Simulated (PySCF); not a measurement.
Computed with PBE0-D4/def2-TZVP in PySCF 2.14.0.

```python
import json, numpy as np
from pyscf import gto, dft
from fastk import lowrank_exchange
atoms = """
O     -1.126783    -0.484844     0.645921
C     -0.011074    -0.000451    -0.010587
O      1.092784    -0.341062     0.748107
O     -0.009407    -0.549779    -1.278873
O     -0.000776     1.373851    -0.157356
H     -1.023333    -0.270766     1.578873
H      1.838649     0.164175     0.408502
H     -0.220184    -1.484439    -1.184511
H     -0.640687     1.591783    -0.842858
"""
def scf(charge, spin, dm0=None):
    mol = gto.M(atom=atoms, basis='def2-tzvp', ecp={}, charge=charge, spin=spin, verbose=4, max_memory=5040)
    mf = dft.KS(mol, xc='pbe0').density_fit(auxbasis="def2-universal-jkfit")
    mf.disp = 'd4'
    mf.grids.level = 3
    mf.conv_tol = 1e-8
    mf.max_cycle = 60
    mf.kernel(dm0)
    if not mf.converged:
        mf = mf.newton().run(mf.mo_coeff, mf.mo_occ).undo_soscf()
    return mf
mf = scf(0, 0)
lowrank_exchange(mf)  # same exchange matrices as the stock routine, built faster for response steps
e, occ = np.ravel(mf.mo_energy), np.ravel(mf.mo_occ)
ev = 27.211386245988
occupied, empty = np.sort(e[occ > 0]) * ev, np.sort(e[occ == 0]) * ev
print("highest occupied levels (eV):", np.round(occupied[-6:], 3))
print("lowest empty levels (eV):", np.round(empty[:6], 3))
res = dict(converged=bool(mf.converged), energy=mf.e_tot, dispersion=float(mf.get_dispersion()) if mf.do_disp() else 0.0, nlc=bool(mf.do_nlc()), nao=mf.mol.nao, cycles=mf.cycles,
           occupied=occupied[-8:].tolist(), empty=empty[:8].tolist(), dipole=mf.dip_moment().tolist(), s2=float(mf.spin_square()[0]),
           mulliken=mf.mulliken_pop(verbose=3)[1].tolist(), meta_lowdin=mf.mulliken_meta(verbose=3)[1].tolist())
mf.grids = dft.gen_grid.Grids(mf.mol).set(level=1).build()  # coarser grid for the response steps
for singlet, n in ((True, 6), (False, 3)):
    td = mf.TDA(); td.singlet = singlet; td.nstates = n; td.conv_tol = 1e-4; td.kernel(); td.analyze(verbose=3)
    res["singlets" if singlet else "triplets"] = dict(e=(td.e * ev).tolist(), converged=np.ravel(td.converged).tolist(), f=td.oscillator_strength().tolist() if singlet else None)
json.dump(res, open("result.json", "w"))
```

Output (fastk is a local helper that only speeds up exchange builds; the second block of atomic charges is the meta-Löwdin one):

```
nuclear repulsion = 208.388099371734
number of shells = 71
number of NR pGTOs = 262
number of NR cGTOs = 179
basis = def2-tzvp
ecp = {}

******** <class 'pyscf.df.df_jk.DFRKS'> ********
method = DFRKS
initial guess = minao
damping factor = 0
level_shift factor = 0
DIIS = <class 'pyscf.scf.diis.CDIIS'>
diis_start_cycle = 1
diis_space = 8
diis_damp = 0
SCF conv_tol = 1e-08
SCF conv_tol_grad = None
SCF max_cycles = 60
direct_scf = False
XC library pyscf.dft.libxc version 7.1.2
    S. Lehtola, C. Steigemann, M. J. T. Oliveira, and M. A. L. Marques,  SoftwareX 7, 1–5 (2018)
XC functionals = pbe0
    C. Adamo and V. Barone,  J. Chem. Phys. 110, 6158 (1999)
    M. Ernzerhof and G. E. Scuseria,  J. Chem. Phys. 110, 5029 (1999)
radial grids:
    Treutler-Ahlrichs [JCP 102, 346 (1995); DOI:10.1063/1.469408] (M4) radial grids

becke partition: Becke, JCP 88, 2547 (1988); DOI:10.1063/1.454033
grids dens level: 3
symmetrized grids: False
small_rho_cutoff = 0
Initial guess from minao.
tot grids = 109680
******** <class 'pyscf.df.df.DF'> ********
auxbasis = def2-universal-jkfit
Calc dispersion correction with DFTD4.
Parameters: xc=pbe0, atm=True
init E= -341.981184328889
  HOMO = -0.403258444035746  LUMO = -0.00561913489777055  gap/eV = 10.82032
cycle= 1 E= -340.987290684745  delta_E= 0.994  |g|= 1.18  |ddm|= 2.19
  HOMO = -0.20874161528165  LUMO = 0.0506664668021592  gap/eV = 7.05885
cycle= 2 E= -340.807992882802  delta_E= 0.179  |g|= 1.59  |ddm|=  1.4
  HOMO = -0.321281770903215  LUMO = 0.0316355600455935  gap/eV = 9.60337
cycle= 3 E= -341.220742020829  delta_E= -0.413  |g|= 0.0551  |ddm|= 0.831
  HOMO = -0.326009126183875  LUMO = 0.0324718890454001  gap/eV = 9.75477
cycle= 4 E= -341.221157325802  delta_E= -0.000415  |g|= 0.0288  |ddm|= 0.0497
  HOMO = -0.322382975674626  LUMO = 0.0335455217772171  gap/eV = 9.68531
cycle= 5 E= -341.221322212995  delta_E= -0.000165  |g|= 0.00491  |ddm|= 0.0217
  HOMO = -0.322998759283616  LUMO = 0.0333540807402564  gap/eV = 9.69685
cycle= 6 E= -341.221326402346  delta_E= -4.19e-06  |g|= 0.000197  |ddm|= 0.00338
  HOMO = -0.323025998890991  LUMO = 0.0333478987640383  gap/eV = 9.69743
cycle= 7 E= -341.221326411681  delta_E= -9.33e-09  |g|= 4.62e-05  |ddm|= 0.00026
  HOMO = -0.323026894066604  LUMO = 0.0333475712797622  gap/eV = 9.69744
Extra cycle  E= -341.221326411631  delta_E= 4.91e-11  |g|= 5.08e-05  |ddm|= 5.42e-05
converged SCF energy = -341.221326411631
highest occupied levels (eV): [-11.118 -11.116 -10.112  -9.719  -8.793  -8.79 ]
lowest empty levels (eV): [0.907 2.034 2.034 2.186 5.98  5.982]
Calc dispersion correction with DFTD4.
Parameters: xc=pbe0, atm=True
Dipole moment(X, Y, Z, Debye): -0.00226,  0.00455,  0.00322
 ** Mulliken atomic charges  **
charge of    0O =     -0.41999
charge of    1C =      0.35746
charge of    2O =     -0.41994
charge of    3O =     -0.41987
charge of    4O =     -0.42007
charge of    5H =      0.33058
charge of    6H =      0.33061
charge of    7H =      0.33061
charge of    8H =      0.33060
 ** Mulliken atomic charges  **
charge of    0O =     -0.53592
charge of    1C =      0.72374
charge of    2O =     -0.53590
charge of    3O =     -0.53587
charge of    4O =     -0.53593
charge of    5H =      0.35495
charge of    6H =      0.35498
charge of    7H =      0.35496
charge of    8H =      0.35498
tot grids = 35792

******** <class 'pyscf.tdscf.rks.TDA'> for <class 'pyscf.df.df_jk.DFRKS'> ********
nstates = 6 singlet
deg_eia_thresh = 1.000e-03
wfnsym = None
conv_tol = 0.0001
eigh lindep = 1e-12
eigh level_shift = 0
eigh max_cycle = 100

Excitation energies (eV)
[8.21402839 8.21700022 9.03768112 9.06614798 9.37880409 9.53822911]

** Singlet excitation energies and oscillator strengths **
Excited State   1:      8.21403 eV    150.94 nm  f=0.0059
Excited State   2:      8.21700 eV    150.89 nm  f=0.0060
Excited State   3:      9.03768 eV    137.19 nm  f=0.0602
Excited State   4:      9.06615 eV    136.76 nm  f=0.0000
Excited State   5:      9.37880 eV    132.20 nm  f=0.0285
Excited State   6:      9.53823 eV    129.99 nm  f=0.0000

******** <class 'pyscf.tdscf.rks.TDA'> for <class 'pyscf.df.df_jk.DFRKS'> ********
nstates = 3 triplet
deg_eia_thresh = 1.000e-03
wfnsym = None
conv_tol = 0.0001
eigh lindep = 1e-12
eigh level_shift = 0
eigh max_cycle = 100

Excitation energies (eV)
[7.92086312 7.92347085 8.54089594]

** Triplet excitation energies and oscillator strengths **
Excited State   1:      7.92086 eV    156.53 nm  f=0.0000
Excited State   2:      7.92347 eV    156.48 nm  f=0.0000
Excited State   3:      8.54090 eV    145.17 nm  f=0.0000
```

Cost: roughly 100 core-seconds.
